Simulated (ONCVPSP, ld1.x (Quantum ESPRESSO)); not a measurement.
# Potentials for Po (Z = 84) compared

Generated with ld1.x 7.5 (TM, RRKJ, ultrasoft, PAW), atompaw 4.2 or ONCVPSP 4.0.1. The cutoff is in Ry: for ld1.x and atompaw files where the sum of valence levels is converged to 10 mRy in a Bessel basis, for ONCV files where the hardest occupied wave has 1 mHa per electron of residual kinetic energy. The error is the largest all-electron minus pseudo excitation energy over each file’s own test configurations (ionisations up to +4, promotions, holes and added fractions of an electron), all of which were solved. The labels leave out finer settings (local radius, basis sizes, second energies), which also bear on the numbers. Spin-polarised tests are not counted. The rows are a selection from randomly drawn settings: files with unsolved tests, undetermined cutoffs or missed reference levels are left out.

A true bound ghost makes a file unfit for plane-wave use even where its test errors are small: the radial tests pick states by their node count and pass the ghost by.

| potential | cutoff (Ry) | largest error (meV) | bound ghosts |
| --- | --- | --- | --- |
| TM, PBE, scalar-relativistic, rc 1.40/1.75/1.05 (spd), local p, core correction yes, reference 5d10 6s1.5 6p4.5 | 100 | -153 | s |
| ONCV, PBEsol, scalar-relativistic, rc 1.75/2.25/1.45 (spd), local smoothed, core correction yes, reference 5d10 6s1 6p5, qcut 2.9/4/13.2, projectors 3/2/2 | 81 | -50 | s |
| TM, PBE, scalar-relativistic, rc 1.85/1.90/1.75 (spd), local s, core correction no, reference 6s1 6p5 | 30 | +28 | d |
| ONCV, PBEsol, fully relativistic, rc 1.35/1.70/1.55 (spd), local smoothed, core correction yes, reference 5s2 5p6 5d10 6s2 6p4, qcut 7.8/8.2/9.8, projectors 2/2/2 | 62 | -6.9 | none |
| TM semilocal, PBE, scalar-relativistic, rc 1.85/1.60 (sp), local s, core correction yes, reference 6s2 6p2 | 90 | -45 | none |
| TM, revPBE, scalar-relativistic, rc 1.75/2.30/1.30 (spd), local s, core correction no, reference 5d10 6s2 6p4 | 90 | -30 | none |

(1) Fill in the row for Po: ONCV, LDA (Perdew-Wang 92), scalar-relativistic, rc 1.50/1.20/1.50 (spd), local smoothed, core correction yes, reference 5p6 5d10 6s1.5 6p4.5, qcut 3.6/10.7/9.2, projectors 2/2/1.

Results:

(1) cutoff 92 Ry, largest error -272 meV, bound ghosts: s.

Time and hardware: 7 timed runs behind this needed 2.2 to 6.7 s of wall time each (median 2.7 s), on one thread (processor not recorded).
